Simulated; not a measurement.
The numbers below are computed, except where a source is named.
All-electron atom: Bh XIII in [Rn] 5f8.75 7s0.25 (fractional occupations, a model configuration). Code: a radial shooting solver on a logarithmic mesh with Libxc functionals. Model: Dirac Kohn-Sham, RPBE, spin-unpolarised, spherical densities, point nucleus; open shells are shared between the two j in proportion to 2j + 1.

Spin-orbit splittings of the eigenvalues, e(l+1/2) - e(l-1/2), with zeta = 2 splitting/(2l+1) and mean radii in bohr:

shell,occ.,splitting (eV),zeta (eV),<r> j=l-1/2,<r> j=l+1/2
2p,6,8419,5613,0.03451,0.04706
3p,6,2016,1344,0.1074,0.1297
3d,10,362.1,144.8,0.1109,0.1171
4p,6,564.3,376.2,0.2443,0.2858
4d,10,95.03,38.01,0.2778,0.2891
4f,14,27.45,7.842,0.2691,0.2744
5p,6,157.9,105.2,0.5046,0.5850
5d,10,23.49,9.397,0.6212,0.6450
5f,8.75,4.986,1.425,0.7426,0.7560
6p,6,39.63,26.42,1.031,1.185

Time and hardware: the run behind this took 0.24 s on one thread (processor not recorded).
